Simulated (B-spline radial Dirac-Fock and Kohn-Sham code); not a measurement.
Conversion-electron coefficients: Md, 12.7 keV

Z = 101 (mendelevium), transition energy 12.7 keV. Model: a Dirac-Hartree-Slater potential of the neutral atom with a Latter tail (no hole, which puts coefficients of high multipoles low close above an edge), finite nucleus with surface currents. Program: an atomic code on a B-spline grid. The K shell is not open to conversion at this energy. Subshells that would emit electrons below 1 keV are left out.

Input of the calculation (task.json; shells as n, l, electrons):

```json
{"items": [{
  "Z": 101,
  "q": 0,
  "cfg": [[1, 0, 2], [2, 0, 2], [2, 1, 6], [3, 0, 2], [3, 1, 6], [3, 2, 10], [4, 0, 2], [4, 1, 6], [4, 2, 10], [4, 3, 14], [5, 0, 2], [5, 1, 6], [5, 2, 10], [5, 3, 13], [6, 0, 2], [6, 1, 6], [7, 0, 2]],
  "A": 258,
  "rrms": 5.8921,
  "do": "conversion",
  "gamma": [12.7],
  "edges": {"M1": 7411.95, "M2": 7010.18, "M3": 5539.54, "M4": 4897.56, "M5": 4616.05, "N1": 1997.14, "N2": 1806.61, "N3": 1403.39, "N4": 1099.73, "N5": 1028.1, "N6": 626.54, "N7": 606.32, "O1": 463.79, "O2": 383.57, "O3": 277.52, "O4": 159.09, "O5": 143.33, "P1": 66.32}
}]}
```

Command: `python xray2_run.py task.json out`

```csv
subshell,electron energy (keV),E1,E3,M2,M4,M5
M1,5.29,0.464,74400,334000,1.47e+09,3.39e+10
M2,5.69,0.888,1.89e+07,12800,1.24e+07,2.29e+08
M3,7.16,1.88,1.60e+07,225000,1.07e+11,9.87e+12
M4,7.80,1.57,4.42e+06,4700,6.14e+08,4.82e+10
M5,8.08,1.98,8.48e+06,145,5.15e+10,2.56e+13
total,,9.13,6.87e+07,804000,2.35e+11,5.55e+13
```

Task: For a pure E1 transition, what fraction of decays emits a photon?

Result: 1/(1 + α) = 0.0987 with the total α = 9.13; the total includes the outer subshells that are not listed.
